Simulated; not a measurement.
Species: Cf29+. Configuration: [Xe] 4f14 5d1.

All-electron calculation, non-relativistic Kohn-Sham, TPSS, spin-polarised, spherical densities, point nucleus; open shells are filled with parallel spins first (spin-orbit coupling, left out, can overturn this in heavy ions); meta-GGA in the generalised Kohn-Sham scheme; relativity is left out, which matters for an element this heavy. Program: a radial shooting solver on a logarithmic mesh with Libxc functionals.

Energy parts (eV):
total: -802028.88
kinetic: 801911.94
electron-nucleus: -1845451.09
Hartree: 253733.71
exchange-correlation: -12223.44

Orbitals (lengths in bohr, moments of r in powers of bohr; <r^-3> diverges for s and p1/2):
[
 {"orbital": "1s up", "occ.": "1", "eigenvalue (eV)": "-115420.6", "<r^-3>": "-"},
 {"orbital": "1s down", "occ.": "1", "eigenvalue (eV)": "-115420.6", "<r^-3>": "-"},
 {"orbital": "2s up", "occ.": "1", "eigenvalue (eV)": "-20945.70", "<r^-3>": "-"},
 {"orbital": "2s down", "occ.": "1", "eigenvalue (eV)": "-20945.29", "<r^-3>": "-"},
 {"orbital": "2p up", "occ.": "3", "eigenvalue (eV)": "-20330.35", "<r^-3>": "34270"},
 {"orbital": "2p down", "occ.": "3", "eigenvalue (eV)": "-20330.05", "<r^-3>": "34270"},
 {"orbital": "3s up", "occ.": "1", "eigenvalue (eV)": "-5979.124", "<r^-3>": "-"},
 {"orbital": "3s down", "occ.": "1", "eigenvalue (eV)": "-5978.982", "<r^-3>": "-"},
 {"orbital": "3p up", "occ.": "3", "eigenvalue (eV)": "-5675.421", "<r^-3>": "7888"},
 {"orbital": "3p down", "occ.": "3", "eigenvalue (eV)": "-5675.275", "<r^-3>": "7888"},
 {"orbital": "3d up", "occ.": "5", "eigenvalue (eV)": "-5111.167", "<r^-3>": "1446"},
 {"orbital": "3d down", "occ.": "5", "eigenvalue (eV)": "-5110.890", "<r^-3>": "1446"},
 {"orbital": "4s up", "occ.": "1", "eigenvalue (eV)": "-2124.051", "<r^-3>": "-"},
 {"orbital": "4s down", "occ.": "1", "eigenvalue (eV)": "-2123.876", "<r^-3>": "-"},
 {"orbital": "4p up", "occ.": "3", "eigenvalue (eV)": "-1980.042", "<r^-3>": "2139"},
 {"orbital": "4p down", "occ.": "3", "eigenvalue (eV)": "-1979.813", "<r^-3>": "2138"},
 {"orbital": "4d up", "occ.": "5", "eigenvalue (eV)": "-1711.973", "<r^-3>": "365.3"},
 {"orbital": "4d down", "occ.": "5", "eigenvalue (eV)": "-1711.626", "<r^-3>": "365.3"},
 {"orbital": "4f up", "occ.": "7", "eigenvalue (eV)": "-1339.978", "<r^-3>": "98.75"},
 {"orbital": "4f down", "occ.": "7", "eigenvalue (eV)": "-1339.582", "<r^-3>": "98.78"},
 {"orbital": "5s up", "occ.": "1", "eigenvalue (eV)": "-1001.477", "<r^-3>": "-"},
 {"orbital": "5s down", "occ.": "1", "eigenvalue (eV)": "-999.3043", "<r^-3>": "-"},
 {"orbital": "5p up", "occ.": "3", "eigenvalue (eV)": "-938.2824", "<r^-3>": "671.6"},
 {"orbital": "5p down", "occ.": "3", "eigenvalue (eV)": "-936.1089", "<r^-3>": "672.5"},
 {"orbital": "5d up", "occ.": "1", "eigenvalue (eV)": "-823.8436", "<r^-3>": "109.3"},
 {"orbital": "5d down", "occ.": "0", "eigenvalue (eV)": "-821.7094", "<r^-3>": "109.4"}
]

The highest occupied level is 5d up at -823.84 eV. Virial ratio -V/T = 2.00015. For comparison, the ionisation energy in NIST's Atomic Spectra Database is 847 eV (theoretical). In exact Kohn-Sham theory the highest level is minus the ionisation energy, but local and semilocal functionals leave it too shallow, through self-interaction and a potential that decays too fast; potentials with the right tail come closer. The density falls to 0.001 e/bohr^3 at r = 1.48 bohr.

The calculation behind this took 0.17 s (wall time) on one thread (processor not recorded).
